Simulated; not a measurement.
Molecule: TeO (charge 0, triplet). SMILES: [Te]=O
Geometry: optimised at B3LYP-D3(BJ)/def2-TZVP.

Quantity: vertical singlet-triplet gap (E(singlet) - E(triplet); the singlet is one closed-shell determinant, which may describe it poorly; each state is the SCF solution reached for its spin; for the singlet the Hartree-Fock reference is unstable and T1 is 0.026; for the triplet the Hartree-Fock reference is unstable in def2-SVPD, used for the coupled-cluster rows, but stable in def2-TZVPPD, used for RI-MP2, and T1 is 0.027), in kJ/mol. Correlated levels leave the core frozen; radicals and triplets are spin-unrestricted; no spin-orbit term is included. Frozen are the shells of the preceding noble gas and the d and f shells that filled before the atom's block. Elements after Kr use the def2 effective core potentials (scalar-relativistic). 

```json
[
 {"level": "PBE/def2-TZVPD", "program": "unnamed code", "vertical singlet-triplet gap (kJ/mol)": "99.4"},
 {"level": "B3LYP/def2-TZVPD", "program": "unnamed code", "vertical singlet-triplet gap (kJ/mol)": "98.9"},
 {"level": "wB97X-V/def2-TZVPD", "program": "unnamed code", "vertical singlet-triplet gap (kJ/mol)": "95.5"},
 {"level": "RI-MP2/def2-TZVPPD", "program": "unnamed code", "vertical singlet-triplet gap (kJ/mol)": "-11.6"},
 {"level": "CCSD/def2-SVPD", "program": "unnamed code", "vertical singlet-triplet gap (kJ/mol)": "92.1"},
 {"level": "CCSD(T)/def2-SVPD", "program": "unnamed code", "vertical singlet-triplet gap (kJ/mol)": "82.3"}
]
```
